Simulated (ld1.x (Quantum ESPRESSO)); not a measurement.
Building the TM potential for technetium (PBE, scalar-relativistic).

Input for ld1.x (Quantum ESPRESSO) 7.5:

```
&input
   title='Tc', zed=43., rel=1, dft='PBE', iswitch=3,
   config='[Kr] 4d5 5s1 5p1',
   nld=3, rlderiv=2.05, eminld=-8.0, emaxld=5.0, deld=0.04
 /
 &inputp
   pseudotype=2, tm=.true., lloc=2,
   nlcc=.true., new_core_ps=.true., rcore=0.75,
   file_pseudopw='Tc.UPF', file_wfcaegen='ae.wfc', file_wfcncgen='nc.wfc', file_beta='beta', file_chi='chi'
 /
3
4S  1  0   2.00   0.00  1.20  1.20  0.0
4P  2  1   6.00   0.00  1.90  1.90  0.0
4D  3  2   5.00   0.00  1.45  1.45  0.0
 &test
   configts(1)='4s2 4p6 4d5 5s1 5p1'
 /
```

Command:

```bash
ld1.x < Tc.in > Tc.out
```

The program printed (shortened: banner, matrices, multipoles, cross overlaps and the repeated all-electron block are left out):

```
Program LD1 v.7.5
     --------------------------- All-electron run ----------------------------

     Tc
     scalar relativistic calculation

     atomic number is 43.00
     dft =PBE   lsd =0 sic =0 latt =0  beta=0.20 tr2=1.0E-14
     Exchange-correlation= PBE
                           (   1   4   3   4   0   0   0)
     mesh =1231 r(mesh) = 100.86670 a.u. xmin = -7.00 dx = 0.01250
     1 Ry =  13.60569312 eV, c = 137.03599908

     n l     nl                  e(Ry)          e(Ha)          e(eV)
     1 0     1S 1( 2.00)     -1533.9327      -766.9664    -20870.2182
     2 0     2S 1( 2.00)      -218.9393      -109.4697     -2978.8215
     2 1     2P 1( 6.00)      -195.9556       -97.9778     -2666.1121
     3 0     3S 1( 2.00)       -38.2256       -19.1128      -520.0856
     3 1     3P 1( 6.00)       -30.6806       -15.3403      -417.4303
     4 0     4S 1( 2.00)        -5.5014        -2.7507       -74.8510
     4 1     4P 1( 6.00)        -3.4411        -1.7205       -46.8181
     3 2     3D 1(10.00)       -18.4724        -9.2362      -251.3293
     4 2     4D 1( 5.00)        -0.5908        -0.2954        -8.0377
     5 0     5S 1( 1.00)        -0.4382        -0.2191        -5.9617
     5 1     5P 1( 1.00)        -0.1542        -0.0771        -2.0973

     final scf error:  2.1E-15 reached in  28 iterations

     Etot =   -8570.913814 Ry,   -4285.456907 Ha, -116613.223141 eV

     Ekin =    8850.184256 Ry,    4425.092128 Ha,  120412.891064 eV
     Encl =  -20651.560754 Ry,  -10325.780377 Ha, -280978.798136 eV
     Eh   =    3486.775633 Ry,    1743.387816 Ha,   47439.999246 eV
     Exc  =    -256.312948 Ry,    -128.156474 Ha,   -3487.315315 eV

     normalization and overlap integrals

     s(1S/1S) =  1.000000  <r> =   0.0343  <r2> =    0.0016  r(max) =   0.0224
     s(2S/2S) =  1.000000  <r> =   0.1496  <r2> =    0.0264  r(max) =   0.1257
     s(2P/2P) =  1.000000  <r> =   0.1304  <r2> =    0.0208  r(max) =   0.1004
     s(3S/3S) =  1.000000  <r> =   0.4154  <r2> =    0.1976  r(max) =   0.3730
     s(3P/3P) =  1.000000  <r> =   0.4163  <r2> =    0.2016  r(max) =   0.3638
     s(4S/4S) =  1.000000  <r> =   1.0576  <r2> =    1.2674  r(max) =   0.9525
     s(4P/4P) =  1.000000  <r> =   1.1719  <r2> =    1.5739  r(max) =   1.0266
     s(3D/3D) =  1.000000  <r> =   0.3990  <r2> =    0.1910  r(max) =   0.3131
     s(4D/4D) =  1.000000  <r> =   1.6975  <r2> =    3.5286  r(max) =   1.2697
     s(5S/5S) =  1.000000  <r> =   3.2260  <r2> =   11.9273  r(max) =   2.6880
     s(5P/5P) =  1.000000  <r> =   4.5199  <r2> =   23.9549  r(max) =   3.5834

     ------------------------ End of All-electron run ------------------------

     --------------------- Generating NC pseudopotential ---------------------

      Generating local pot.: lloc=2, matching radius rcloc =   1.4500

      Computing core charge for nlcc:

       r > 0.75 : true rho core
      Core charge pseudized with two Bessel functions
      Integrated core pseudo-charge :  15.04

      Wfc   4S  rcut= 1.208  Using Troullier-Martins method

      Wfc   4P  rcut= 1.894  Using Troullier-Martins method

     ------------------- End of pseudopotential generation -------------------

     Computing logarithmic derivative in   2.05458
     Computing logarithmic derivative in   2.05458
     Computing the partial wave expansion
     R is outside the sphere for l=    0 j= 0.00
     R is outside the sphere for l=    1 j= 0.00
       no projector for channel:   2

     ---------------------- Testing the pseudopotential ----------------------

     Tc
     scalar relativistic calculation

     atomic number is 43.00   valence charge is 15.00
     dft =PBE   lsd =0 sic =0 latt =0  beta=0.20 tr2=1.0E-14
     mesh =1231 r(mesh) = 100.86670 xmin = -7.00 dx = 0.01250

     n l     nl             e AE (Ry)        e PS (Ry)    De AE-PS (Ry)
     1 0     4S   1( 2.00)       -5.50145       -5.50150        0.00006
     2 1     4P   1( 6.00)       -3.44107       -3.44107        0.00000
     3 2     4D   1( 5.00)       -0.59076       -0.59075       -0.00001
     2 0     5S   1( 1.00)       -0.43818       -0.43832        0.00014
     3 1     5P   1( 1.00)       -0.15415       -0.15679        0.00264

     eps = 4.7E-15  iter = 19

     Etot =   -8570.913814 Ry,   -4285.456907 Ha, -116613.223141 eV
     Etotps =  -209.656892 Ry,    -104.828446 Ha,   -2852.527333 eV

     Ekin =      53.821817 Ry,      26.910909 Ha,     732.283129 eV
     Encl =    -336.623705 Ry,    -168.311852 Ha,   -4579.998822 eV
     Ehrt =     131.078059 Ry,      65.539030 Ha,    1783.407848 eV
     Ecxc =     -67.999610 Ry,     -33.999805 Ha,    -925.181821 eV
     (Ecc =     -47.672880 Ry,     -23.836440 Ha,    -648.622573 eV)
     Epseu=      10.066546 Ry,       5.033273 Ha,     136.962333 eV

     ---------------------- End of pseudopotential test ----------------------
```

ld1.x takes every shell without a wave as core, so the model core holds the 5p, 5s electrons as well and exchange and correlation see them twice. This cancels in the reference configuration, but the file is broken for other ones, and its errors say nothing about a proper core correction.

Generation and configuration tests took about 1.7 s on one core of a shared server CPU.

Transferability test of the new file with ld1.x, input:

```
&input
   title='Tc', zed=43., rel=1, dft='PBE', iswitch=2,
   config='[Kr] 4d5 5s1 5p1'
 /
 &test
   file_pseudo='Tc.UPF', nconf=8,
   configts(1)='4s2 4p6 4d5 5s1 5p1',
   configts(2)='4s2 4p6 4d5 5s2 5p0',
   configts(3)='4s2 4p6 4d5 5s1 5p0',
   configts(4)='4s2 4p6 4d5 5s0 5p0',
   configts(5)='4s2 4p6 4d6 5s0 5p0',
   configts(6)='4s2 4p6 4d4 5s2 5p1',
   configts(7)='4s2 4p6 4d5 5s0 5p2',
   configts(8)='4s1 4p6 4d5 5s2 5p0'
 /
```

```bash
ld1.x < Tc.test.in > Tc.test.out
```

Pseudopotential blocks of its output, shortened (energy terms left out):

```
     ---------------------- Testing the pseudopotential ----------------------

     n l     nl             e AE (Ry)        e PS (Ry)    De AE-PS (Ry)
     1 0     4S   1( 2.00)       -5.50145       -5.50150        0.00006
     2 1     4P   1( 6.00)       -3.44107       -3.44107        0.00000
     3 2     4D   1( 5.00)       -0.59076       -0.59075       -0.00001
     2 0     5S   1( 1.00)       -0.43818       -0.43832        0.00014
     3 1     5P   1( 1.00)       -0.15415       -0.15679        0.00264

     eps = 4.7E-15  iter = 19

     Etot =   -8570.913814 Ry,   -4285.456907 Ha, -116613.223141 eV
     Etotps =  -209.656892 Ry,    -104.828446 Ha,   -2852.527333 eV

     ---------------------- End of pseudopotential test ----------------------

          ---------------------- Testing the pseudopotential ----------------------

     n l     nl             e AE (Ry)        e PS (Ry)    De AE-PS (Ry)
     1 0     4S   1( 2.00)       -5.39325       -5.39846        0.00521  !
     2 1     4P   1( 6.00)       -3.33261       -3.33782        0.00520  !
     3 2     4D   1( 5.00)       -0.48964       -0.49395        0.00430
     2 0     5S   1( 2.00)       -0.37064       -0.37352        0.00288
     3 1     5P   1( 0.00)       -0.10285       -0.11072        0.00787  !

     eps = 1.1E-15  iter = 14

     Etot =   -8571.189731 Ry,   -4285.594865 Ha, -116616.977176 eV
     Etotps =  -209.929477 Ry,    -104.964739 Ha,   -2856.236042 eV
     dEtot_ae =      -0.275916 Ry
     dEtot_ps =      -0.272585 Ry,   Delta E=      -0.003331 Ry

     ---------------------- End of pseudopotential test ----------------------

          ---------------------- Testing the pseudopotential ----------------------

     n l     nl             e AE (Ry)        e PS (Ry)    De AE-PS (Ry)
     1 0     4S   1( 2.00)       -5.94928       -5.96323        0.01395  !
     2 1     4P   1( 6.00)       -3.88973       -3.90316        0.01344  !
     3 2     4D   1( 5.00)       -1.03602       -1.04873        0.01271  !
     2 0     5S   1( 1.00)       -0.83742       -0.85621        0.01879  !
     3 1     5P   1( 0.00)       -0.50476       -0.53152        0.02676  !

     eps = 5.1E-15  iter = 14

     Etot =   -8570.590496 Ry,   -4285.295248 Ha, -116608.824173 eV
     Etotps =  -209.319665 Ry,    -104.659832 Ha,   -2847.939123 eV
     dEtot_ae =       0.323318 Ry
     dEtot_ps =       0.337227 Ry,   Delta E=      -0.013909 Ry

     ---------------------- End of pseudopotential test ----------------------

          ---------------------- Testing the pseudopotential ----------------------

     n l     nl             e AE (Ry)        e PS (Ry)    De AE-PS (Ry)
     1 0     4S   1( 2.00)       -6.58649       -6.60672        0.02024  !
     2 1     4P   1( 6.00)       -4.52668       -4.54619        0.01951  !
     3 2     4D   1( 5.00)       -1.65381       -1.67391        0.02010  !
     2 0     5S   1( 0.00)       -1.35329       -1.38888        0.03559  !
     3 1     5P   1( 0.00)       -0.96265       -1.01344        0.05079  !

     eps = 4.1E-15  iter =  9

     Etot =   -8569.498933 Ry,   -4284.749466 Ha, -116593.972699 eV
     Etotps =  -208.200522 Ry,    -104.100261 Ha,   -2832.712416 eV
     dEtot_ae =       1.414881 Ry
     dEtot_ps =       1.456370 Ry,   Delta E=      -0.041488 Ry

     ---------------------- End of pseudopotential test ----------------------

          ---------------------- Testing the pseudopotential ----------------------

     n l     nl             e AE (Ry)        e PS (Ry)    De AE-PS (Ry)
     1 0     4S   1( 2.00)       -5.69056       -5.71229        0.02173  !
     2 1     4P   1( 6.00)       -3.64358       -3.66376        0.02018  !
     3 2     4D   1( 6.00)       -0.84441       -0.86311        0.01870  !
     2 0     5S   1( 0.00)       -0.74834       -0.77622        0.02788  !
     3 1     5P   1( 0.00)       -0.44300       -0.47980        0.03680  !

     eps = 9.0E-15  iter = 11

     Etot =   -8570.736610 Ry,   -4285.368305 Ha, -116610.812151 eV
     Etotps =  -209.457884 Ry,    -104.728942 Ha,   -2849.819691 eV
     dEtot_ae =       0.177205 Ry
     dEtot_ps =       0.199008 Ry,   Delta E=      -0.021804 Ry

     ---------------------- End of pseudopotential test ----------------------

          ---------------------- Testing the pseudopotential ----------------------

     n l     nl             e AE (Ry)        e PS (Ry)    De AE-PS (Ry)
     1 0     4S   1( 2.00)       -5.75437       -5.75030       -0.00407
     2 1     4P   1( 6.00)       -3.67918       -3.67637       -0.00282
     3 2     4D   1( 4.00)       -0.77098       -0.76940       -0.00158
     2 0     5S   1( 2.00)       -0.50191       -0.49742       -0.00449
     3 1     5P   1( 1.00)       -0.18461       -0.18427       -0.00034

     eps = 9.7E-15  iter = 23

     Etot =   -8570.704208 Ry,   -4285.352104 Ha, -116610.371296 eV
     Etotps =  -209.445978 Ry,    -104.722989 Ha,   -2849.657706 eV
     dEtot_ae =       0.209607 Ry
     dEtot_ps =       0.210914 Ry,   Delta E=      -0.001307 Ry

     ---------------------- End of pseudopotential test ----------------------

          ---------------------- Testing the pseudopotential ----------------------

     n l     nl             e AE (Ry)        e PS (Ry)    De AE-PS (Ry)
     1 0     4S   1( 2.00)       -5.59784       -5.59191       -0.00592  !
     2 1     4P   1( 6.00)       -3.53746       -3.53149       -0.00598  !
     3 2     4D   1( 5.00)       -0.67919       -0.67436       -0.00484
     2 0     5S   1( 0.00)       -0.49401       -0.49133       -0.00268
     3 1     5P   1( 2.00)       -0.19671       -0.19484       -0.00187

     eps = 1.9E-15  iter = 16

     Etot =   -8570.622968 Ry,   -4285.311484 Ha, -116609.265980 eV
     Etotps =  -209.367665 Ry,    -104.683832 Ha,   -2848.592195 eV
     dEtot_ae =       0.290846 Ry
     dEtot_ps =       0.289227 Ry,   Delta E=       0.001619 Ry

     ---------------------- End of pseudopotential test ----------------------

          ---------------------- Testing the pseudopotential ----------------------

     n l     nl             e AE (Ry)        e PS (Ry)    De AE-PS (Ry)
     1 0     4S   1( 1.00)       -6.39132       -6.39803        0.00671  !
     2 1     4P   1( 6.00)       -4.29784       -4.30874        0.01090  !
     3 2     4D   1( 5.00)       -1.33561       -1.34117        0.00556  !
     2 0     5S   1( 2.00)       -0.94468       -0.95497        0.01029  !
     3 1     5P   1( 0.00)       -0.57331       -0.59348        0.02017  !

     eps = 7.8E-15  iter = 17

     Etot =   -8565.313905 Ry,   -4282.656952 Ha, -116537.032490 eV
     Etotps =  -204.045477 Ry,    -102.022739 Ha,   -2776.180144 eV
     dEtot_ae =       5.599910 Ry
     dEtot_ps =       5.611415 Ry,   Delta E=      -0.011505 Ry

     ---------------------- End of pseudopotential test ----------------------
```
